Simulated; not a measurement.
Reactions of `BC([SiH3])Br`.

Computed with an electronic-structure code on PBE0-D4/def2-TZVP structures; ΔE is electronic, products minus reactants. CCSD(T)/CBS is the MP2 limit (def2-TZVPP, def2-QZVPP) plus CCSD(T) − MP2 in def2-TZVPP, frozen cores. This one scheme is used for every species. Double bonds are as drawn, so ΔE can hold a change between cis and trans. DFT in def2-TZVPP. For Br outer-core shells are correlated without core-valence functions, which leaves a few kJ/mol of doubt a bond. Scalar relativity is left out up to krypton. Each species was taken in one conformer, which may not be the lowest. Close contacts that the SMILES don't draw, and that count in the energies: Br···B 2.32 Å in `BCBr`.

```csv
reaction,PBE0-D4 (kJ/mol),r2SCAN-D4 (kJ/mol),PBE-D4 (kJ/mol),CCSD(T)/CBS(def2) (kJ/mol)
`BC([SiH3])Br` + `FC[SiH2]F` → `B[SiH2]CF` + `FC([SiH3])Br`,263,269,252,280
`BC([SiH3])Br` + HBr → `[SiH3]C(Br)Br` + BH₃,99,100,97,90
`BC([SiH3])Br` + `OC[SiH2]S` → `[SiH3]OC[SiH2]S` + `BCBr`,-89,-95,-88,-94
`BC([SiH3])Br` + `O[SiH](S)Cl` → `[SiH3]O[SiH](S)Cl` + `BCBr`,-103,-108,-98,-109
`BC([SiH3])Br` + `NC(N)S` → `NC(S)N[SiH3]` + `BCBr`,-55,-56,-54,-55
`BC([SiH3])Br` + H₂ → `BC[SiH3]` + HBr,-85,-82,-77,-80
`BC([SiH3])Br` + `CC(O)CO` → `BCC(C)O` + `OC([SiH3])Br`,25,22,21,28
`BC([SiH3])Br` + CH₃OH → `BC([SiH3])OC` + HBr,30,27,23,42
`BC([SiH3])Br` + `NBO` → `NBO[SiH3]` + `BCBr`,-89,-96,-86,-95
`BC([SiH3])Br` + `B/C(O)=C(/O)[SiH3]` → `B/C(O)=C(/B)[SiH3]` + `OC([SiH3])Br`,39,37,38,38
```

Largest T1 diagnostic: 0.015, for `B/C(O)=C(/O)[SiH3]`.

Wall times of runs on species here (2 to 14 atoms): PBE-D4/def2-TZVPP single point (25 runs), 0.1 to 4.2 s each; r2SCAN-D4/def2-TZVPP single point (25 runs), 0.2 to 8.5 s each; PBE0-D4/def2-TZVP relaxation (25 runs), 0.15 s to 4.2 min each; PBE0-D4/def2-TZVP vibrational analysis (17 runs), 0.15 s to 4.9 min each. They ran on 2 to 4 threads of various AMD EPYC, Arm Neoverse and Intel Xeon processors (where recorded). Some hosts were shared with other jobs. The program was a development build.
